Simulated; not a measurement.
Reactions of CH6FNSn, SMILES `N[CH](F)[SnH3]`.

Calculated with an electronic-structure code (gas phase, PBE0-D4/def2-TZVP geometries, no zero-point term in ΔE). CBS: MP2 limit from def2 TZ/QZ plus the TZ coupled-cluster correction, frozen cores. This one scheme is used for every species. Elements past krypton have def2 core potentials. For Se, Sn outer-core shells are correlated without core-valence functions, which leaves a few kJ/mol of doubt a bond. Scalar relativity is left out up to krypton. Each species was taken in one conformer, which may not be the lowest.

Task: Order these by ΔE at CCSD(T)/CBS, lowest first. (An estimate is asked.)
A. `N[CH](F)[SnH3]` + `C[SeH]` → `C[Se][SnH3]` + `NCF`
B. `N[CH](F)[SnH3]` + `C#CN` → `C#C[NH][SnH3]` + `NCF`
C. `N[CH](F)[SnH3]` + H₂ → `[SnH4]` + `NCF`
D. `N[CH](F)[SnH3]` + `C#C` → `C#C[CH](F)[SnH3]` + NH₃
E. `N[CH](F)[SnH3]` + `FCS` → `FC[S][SnH3]` + `NCF`
F. `N[CH](F)[SnH3]` + `F[SiH2]C(F)S` → `F[SiH2][CH](F)[SnH3]` + `NC(F)S`
G. `N[CH](F)[SnH3]` + H₂S → `NC(F)S` + `[SnH4]`
H. `N[CH](F)[SnH3]` + `Cl[SiH](Cl)Cl` → `Cl[Si](Cl)(Cl)[SnH3]` + `NCF`

Result: A (-1.23 eV), E (-1.04 eV), H (-0.70 eV), C (-0.59 eV), B (-0.50 eV), D (-0.18 eV), F (+0.05 eV), G (+0.23 eV).

Largest T1 diagnostic: 0.014, for `C#C[NH][SnH3]`.

Wall times of runs on species here: PBE0-D4/def2-TZVP vibrational analysis (14 runs), 0.15 s to 6.9 min each. They ran on 2 to 4 threads of various AMD EPYC, Arm Neoverse and Intel Xeon processors (where recorded). Some shared hosts; development build.
